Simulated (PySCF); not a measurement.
barium atom (Ba), singlet (core potentials on Ba); CASSCF(4,6)/def2-SVP (PySCF).

Starting point, a job that works:

The PySCF input:
```python
from pyscf import gto, scf, mcscf
import numpy

mol = gto.Mole()
mol.atom = '''
    Ba    0.000000    0.000000    0.000000
'''
mol.basis = 'def2-svp'
mol.ecp = {'Ba': 'def2-svp'}
mol.charge = 0
mol.spin = 0
mol.verbose = 4
mol.build()

mf = scf.RHF(mol)
mf.kernel()
mc = mcscf.CASSCF(mf, 6, 4)
mc.fix_spin_(ss=0.0)
mc.kernel()
occ = numpy.linalg.eigvalsh(mc.fcisolver.make_rdm1(mc.ci, mc.ncas, mc.nelecas))[::-1]
ss = mc.fcisolver.spin_square(mc.ci, mc.ncas, mc.nelecas)[0]
print('natural occupations', occ.round(4), ' <S^2>', round(ss, 4))
```

It converges to -25.09271 Eh.

Edit:
```diff
 mf.kernel()
-mc = mcscf.CASSCF(mf, 6, 4)
+mc = mcscf.CASSCF(mf, 4, 6)
 mc.fix_spin_(ss=0.0)
```

Question: What happens when this is run?

Answer: The numbers of orbitals and electrons are swapped; PySCF takes orbitals first. The run ends without an error, but with the wrong result: -25.07840 Eh against -25.09271 Eh for the correct input (8.97 kcal/mol).

Edit:
```diff
 mf.kernel()
-mc = mcscf.CASSCF(mf, 6, 4)
+mc = mcscf.CASSCF(mf, 6, 5)
 mc.fix_spin_(ss=0.0)
```

Question: What happens when this is run?

Answer: The active electrons leave an odd number for the core. The run stops with an error: `AssertionError`.
